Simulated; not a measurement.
Values are calculated unless marked as measured or tabulated.
Bk63+, 34 electrons, occupied as [Ar] 3d10 4s2 4p4 (the NIST ground configuration). Level of theory: scalar-relativistic Kohn-Sham, PBE, spin-polarised, spherical densities, finite nucleus; open shells are filled with parallel spins first (spin-orbit coupling, left out, can overturn this in heavy ions); Fermi nuclear charge, rms radius 5.82 fm (estimated from 0.836 A^(1/3) + 0.57 fm) (a radial shooting solver on a logarithmic mesh with Libxc functionals).

Normalised radial functions P(r) = r R(r), r in bohr:

r,4s up,4d up
0.001054,0.4037,0.0001
0.001329,0.4595,0.0002
0.00169,0.5197,0.0004
0.002131,0.5775,0.0007
0.002709,0.6320,0.0013
0.003417,0.6730,0.0024
0.004343,0.6932,0.0045
0.005521,0.6778,0.0084
0.006963,0.6139,0.0152
0.008852,0.4806,0.0280
0.01116,0.2745,0.0499
0.01419,-0.0201,0.0892
0.0179,-0.3632,0.1531
0.02275,-0.7216,0.2598
0.02869,-0.9748,0.4172
0.03648,-1.0063,0.6471
0.04637,-0.6813,0.9369
0.05848,-0.0138,1.2259
0.07434,0.8449,1.4213
0.09375,1.4222,1.3447
0.1192,1.2626,0.8238
0.1503,0.2177,-0.1238
0.1911,-1.2913,-1.2854
0.241,-2.2558,-2.0709
0.3063,-2.1375,-2.0899
0.3894,-1.2441,-1.3985
0.4911,-0.4558,-0.6238
0.6243,-0.0903,-0.1617
0.7873,-0.0095,-0.0238

4s up: eigenvalue -4928.8 eV, 3 radial nodes at r = 0.0140, 0.0587, 0.156 bohr, <r> = 0.267 bohr, 90 % of the charge inside 0.378 bohr. 4d up (empty): eigenvalue -4051.0 eV, 1 radial node at r = 0.146 bohr, <r> = 0.277 bohr, 90 % of the charge inside 0.402 bohr.

The run behind this needed 0.16 s (wall time) on one thread (processor not recorded).
